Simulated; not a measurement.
TiCpCl2(PH3) (C5H8Cl2PTi), relaxed as a doublet with UKS r2SCAN-D4/def2-SVP, starting from the GFN2-xTB geometry. Force threshold 0.03 eV/Å.

The relaxation made no stability test and no search for a lower SCF solution. No other spin state of charge 0 was run.

Start:

Cartesian coordinates in Å:
```
Ti -0.596 0.213 0.541
C 1.299 -0.099 -0.752
C 1.377 -0.843 0.457
C 1.368 0.079 1.532
C 1.250 1.388 0.986
C 1.228 1.267 -0.425
H 1.395 -0.506 -1.753
H 1.569 -1.908 0.534
H 1.535 -0.161 2.576
H 1.328 2.318 1.542
H 1.229 2.090 -1.129
Cl -2.019 1.663 -0.394
Cl -1.802 -0.398 2.208
P -1.887 -1.082 -1.157
H -2.159 -0.514 -2.390
H -3.208 -1.105 -0.742
H -1.906 -2.402 -1.632
```

```json
{"step": "1", "energy (eV)": "-62745.6602", "largest force component (eV/Å)": "1.275", "SCF passes": "28"}
{"step": "2", "energy (eV)": "-62746.1370", "largest force component (eV/Å)": "0.350", "SCF passes": "32"}
{"step": "3", "energy (eV)": "-62746.1770", "largest force component (eV/Å)": "0.154", "SCF passes": "32"}
{"step": "4", "energy (eV)": "-62746.2010", "largest force component (eV/Å)": "0.351", "SCF passes": "30"}
{"step": "5", "energy (eV)": "-62746.2113", "largest force component (eV/Å)": "0.152", "SCF passes": "31"}
{"step": "6", "energy (eV)": "-62746.2161", "largest force component (eV/Å)": "0.089", "SCF passes": "32"}
{"step": "7", "energy (eV)": "-62746.2187", "largest force component (eV/Å)": "0.072", "SCF passes": "33"}
{"step": "8", "energy (eV)": "-62746.2202", "largest force component (eV/Å)": "0.046", "SCF passes": "32"}
{"step": "9", "energy (eV)": "-62746.2220", "largest force component (eV/Å)": "0.036", "SCF passes": "32"}
{"step": "10", "energy (eV)": "-62746.2233", "largest force component (eV/Å)": "0.068", "SCF passes": "32"}
{"step": "11", "energy (eV)": "-62746.2243", "largest force component (eV/Å)": "0.072", "SCF passes": "32"}
{"step": "12", "energy (eV)": "-62746.2252", "largest force component (eV/Å)": "0.059", "SCF passes": "32"}
{"step": "13", "energy (eV)": "-62746.2256", "largest force component (eV/Å)": "0.037", "SCF passes": "28"}
{"step": "14", "energy (eV)": "-62746.2258", "largest force component (eV/Å)": "0.016", "SCF passes": "31"}
{"step": "15", "energy (eV)": "-62746.2260", "largest force component (eV/Å)": "0.015", "SCF passes": "31"}
{"step": "16", "energy (eV)": "-62746.2261", "largest force component (eV/Å)": "0.031", "SCF passes": "33"}
{"step": "17", "energy (eV)": "-62746.2262", "largest force component (eV/Å)": "0.017", "SCF passes": "20"}
```

Force components are those of the run's own axes.

End:

Cartesian coordinates in Å:
```
Ti -0.676 0.303 0.667
C 1.206 -0.276 -0.713
C 1.377 -0.863 0.570
C 1.440 0.189 1.523
C 1.310 1.429 0.820
C 1.170 1.135 -0.563
H 1.135 -0.819 -1.658
H 1.403 -1.930 0.793
H 1.538 0.066 2.602
H 1.290 2.424 1.265
H 1.003 1.865 -1.356
Cl -2.040 2.078 0.256
Cl -1.706 -1.060 2.161
P -1.831 -0.902 -1.224
H -1.793 -0.401 -2.553
H -3.237 -0.968 -1.066
H -1.589 -2.271 -1.522
```

By distances, no bond broke or formed. The bond that changes most is Ti1–Cl13, from 2.15 to 2.27 Å (atoms count from 1).

The force fell under the threshold at step 14, but the optimiser went on. No frequencies were taken in this run, so the end may be a saddle point.

Run time 4.1 min (4 threads of Arm Neoverse V1 on a shared host).
